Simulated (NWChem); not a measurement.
System: C$_{3}$H$_{3}$FO; SMILES FC1=CCO1

Here is an NWChem input.

```
start job
memory heap 200 mb stack 900 mb global 1100 mb
geometry units angstroms noautosym nocenter noautoz
  F     -0.061415    -1.762917     0.000000
  C      0.088968    -0.457301     0.000000
  C      1.079429     0.439122     0.000000
  C     -0.035253     1.464966     0.000000
  O     -1.017618     0.339084     0.000000
  H      2.155469     0.448407     0.000000
  H     -0.177493     2.062610    -0.903676
  H     -0.177493     2.062610     0.903676
end
basis spherical
  F library pcsseg-1
  C library pcsseg-1
  O library pcsseg-1
  H library pcsseg-1
end
dft
  xc xpbe96 cpbe96
  iterations 150
end
property
  shielding 7 1 2 3 4 5 6 7
  efieldgrad
end
task dft property
```

Excerpt of the output:

```
             Northwest Computational Chemistry Package (NWChem) 7.3.0
             --------------------------------------------------------

                             Geometry "geometry" -> ""
                             -------------------------

 Output coordinates in angstroms (scale by  1.889725989 to convert to a.u.)

  No.       Tag          Charge          X              Y              Z
 ---- ---------------- ---------- -------------- -------------- --------------
    1 F                    9.0000    -0.06141500    -1.76291700     0.00000000
    2 C                    6.0000     0.08896800    -0.45730100     0.00000000
    3 C                    6.0000     1.07942900     0.43912200     0.00000000
    4 C                    6.0000    -0.03525300     1.46496600     0.00000000
    5 O                    8.0000    -1.01761800     0.33908400     0.00000000
    6 H                    1.0000     2.15546900     0.44840700     0.00000000
    7 H                    1.0000    -0.17749300     2.06261000    -0.90367600
    8 H                    1.0000    -0.17749300     2.06261000     0.90367600

 Effective nuclear repulsion energy (a.u.)     169.6654122428

  pbe96 is a nonlocal functional; adding pw91lda local functional.
                              NWChem Property Module
                              ----------------------

  itol2e modified to match energy
  convergence criterion.

                                 NWChem DFT Module
                                 -----------------

 Summary of "ao basis" -> "ao basis" (spherical)
 ------------------------------------------------------------------------------
       Tag                 Description            Shells   Functions and Types
 ---------------- ------------------------------  ------  ---------------------
 F                          pcsseg-1                 7       17   3s3p1d
 C                          pcsseg-1                 7       17   3s3p1d
 O                          pcsseg-1                 7       17   3s3p1d
 H                          pcsseg-1                 3        5   2s1p

  itol2e modified to match energy
  convergence criterion.

            General Information
            -------------------
          SCF calculation type: DFT
          Wavefunction type:  closed shell.
          No. of atoms     :     8
          No. of electrons :    38
           Alpha electrons :    19
            Beta electrons :    19
          Charge           :     0
          Spin multiplicity:     1
          Use of symmetry is: off; symmetry adaption is: off
          Maximum number of iterations: 150
          AO basis - number of functions:   100
                     number of shells:    44
          Convergence on energy requested:  1.00D-07
          Convergence on density requested:  1.00D-05
          Convergence on gradient requested:  5.00D-04

              XC Information
              --------------
          PerdewBurkeErnzerhof Exchange Functional  1.000
            Perdew 1991 LDA Correlation Functional  1.000 local
           PerdewBurkeErnz. Correlation Functional  1.000 non-local

             Grid Information
             ----------------
          Grid used for XC integration:  fine
          Radial quadrature: Mura-Knowles
          Angular quadrature: Lebedev.
          Tag              B.-S. Rad. Rad. Pts. Rad. Cut. Ang. Pts.
          ---              ---------- --------- --------- ---------
          F                   0.50       70          11.0       590
          C                   0.70       70           9.0       590
          O                   0.60       70          10.0       590
          H                   0.35       60          10.0       590
          Grid pruning is: on
          Number of quadrature shells:   530
          Spatial weights used:  Erf1

      Superposition of Atomic Density Guess
      -------------------------------------

 Sum of atomic energies:        -288.56895389

[...]

          -----------------------------------------
          Chemical Shielding Tensors (GIAO, in ppm)
          -----------------------------------------

                                NWChem CPHF Module
                                ------------------

  scftype          =     RHF
  nclosed          =       19
  nopen            =        0
  variables        =     1539
  # of vectors     =        3
  tolerance        = 0.10D-03
  level shift      = 0.00D+00
  max iterations   =       50
  max subspace     =       30

 SCF residual:    1.8778316096418434E-005

Iterative solution of linear equations
  No. of variables     1539
  No. of equations        3
  Maximum subspace       30
        Iterations       50
       Convergence  1.0D-04

   iter   nsub   residual    time
   ----  ------  --------  ---------
     1      3    9.48D-06      25.6

      Atom:    1  F
        Diamagnetic
    465.5738      1.2552      0.0000
      1.2552    492.0357     -0.0000
      0.0000     -0.0000    466.7791

        Paramagnetic
   -343.0171     16.7826      0.0000
     16.7826   -184.9277      0.0000
      0.0000      0.0000   -248.9940

        Total Shielding Tensor
    122.5567     18.0378      0.0000
     18.0378    307.1081      0.0000
      0.0000      0.0000    217.7851

           isotropic =     215.8166
          anisotropy =     139.5568

          Principal Components and Axis System
                 1           2           3
              308.8545    217.7851    120.8103

      1         0.0964      0.0000      0.9953
      2         0.9953     -0.0000     -0.0964
      3         0.0000      1.0000     -0.0000

      Atom:    2  C
        Diamagnetic
    255.4329      1.2946      0.0000
      1.2946    265.0041      0.0000
      0.0000      0.0000    226.6210

        Paramagnetic
   -245.0018     48.8595     -0.0000
     48.8595   -274.7146      0.0000
     -0.0000      0.0000   -167.9910

        Total Shielding Tensor
     10.4311     50.1541     -0.0000
     50.1541     -9.7105      0.0000
     -0.0000      0.0000     58.6300

           isotropic =      19.7835
          anisotropy =      58.2697

          Principal Components and Axis System
                 1           2           3
               58.6300     51.5155    -50.7949

      1        -0.0000      0.7736     -0.6337
      2        -0.0000      0.6337      0.7736
      3         1.0000      0.0000     -0.0000

      Atom:    3  C
        Diamagnetic
    262.3909      0.2510      0.0000
      0.2510    262.0294     -0.0000
      0.0000     -0.0000    233.4473

        Paramagnetic
   -162.9849     24.6570      0.0000
     24.6570   -168.2497      0.0000
      0.0000      0.0000    -99.7986

        Total Shielding Tensor
     99.4060     24.9080      0.0000
     24.9080     93.7797      0.0000
      0.0000      0.0000    133.6486

           isotropic =     108.9448
          anisotropy =      37.0558

          Principal Components and Axis System
                 1           2           3
              133.6486    121.6592     71.5265

      1         0.0000      0.7457     -0.6662
      2         0.0000      0.6662      0.7457
      3         1.0000     -0.0000      0.0000

      Atom:    4  C
        Diamagnetic
    249.7029      1.0668     -0.0000
      1.0668    251.9352     -0.0000
     -0.0000     -0.0000    238.0324

        Paramagnetic
   -132.3589     30.9203      0.0000
     30.9203   -148.5372     -0.0000
      0.0000     -0.0000   -131.7918

        Total Shielding Tensor
    117.3440     31.9870     -0.0000
     31.9870    103.3980     -0.0000
     -0.0000     -0.0000    106.2406

           isotropic =     108.9942
          anisotropy =      51.1726

          Principal Components and Axis System
                 1           2           3
              143.1093    106.2406     77.6328

      1         0.7788      0.0000     -0.6273
      2         0.6273      0.0000      0.7788
      3        -0.0000      1.0000      0.0000

      Atom:    5  O
        Diamagnetic
    395.0806     -3.0130      0.0000
     -3.0130    406.7000      0.0000
      0.0000      0.0000    373.1933

        Paramagnetic
   -253.1059     -8.2791      0.0000
     -8.2791   -342.1607     -0.0000
      0.0000     -0.0000   -195.8345

        Total Shielding Tensor
    141.9747    -11.2921      0.0000
    -11.2921     64.5392     -0.0000
      0.0000     -0.0000    177.3587

           isotropic =     127.9575
          anisotropy =      74.1018

          Principal Components and Axis System
                 1           2           3
              177.3587    143.5878     62.9261

      1         0.0000      0.9900      0.1414
      2        -0.0000     -0.1414      0.9900
      3         1.0000     -0.0000      0.0000

      Atom:    6  H
        Diamagnetic
     41.7467      0.4988      0.0000
      0.4988     26.6009     -0.0000
      0.0000     -0.0000     23.3390

        Paramagnetic
    -10.8807      0.5723     -0.0000
      0.5723     -1.6728     -0.0000
     -0.0000     -0.0000      1.8688

        Total Shielding Tensor
     30.8660      1.0710      0.0000
      1.0710     24.9280     -0.0000
      0.0000     -0.0000     25.2078

           isotropic =      27.0006
          anisotropy =       6.0790

          Principal Components and Axis System
                 1           2           3
               31.0532     25.2078     24.7408

      1         0.9851     -0.0000     -0.1722
      2         0.1722     -0.0000      0.9851
      3         0.0000      1.0000      0.0000

      Atom:    7  H
        Diamagnetic
     22.9527     -1.3307      1.5874
     -1.3307     31.1423     -8.6283
      1.5874     -8.6283     30.4402

        Paramagnetic
      1.6871      1.4832     -1.1708
      1.4832     -2.9184      5.8344
     -1.1708      5.8344     -3.1832

        Total Shielding Tensor
     24.6398      0.1525      0.4166
      0.1525     28.2239     -2.7939
      0.4166     -2.7939     27.2569

[...]
```

Level: PBE/pcSseg-1, GIAO. Structure relaxed at the B3LYP/6-31G* (spherical d) level. NWChem prints the field gradient with the sign opposite to the second derivative of the potential. The printed shielding anisotropy is the first printed principal value minus the mean of the other two.
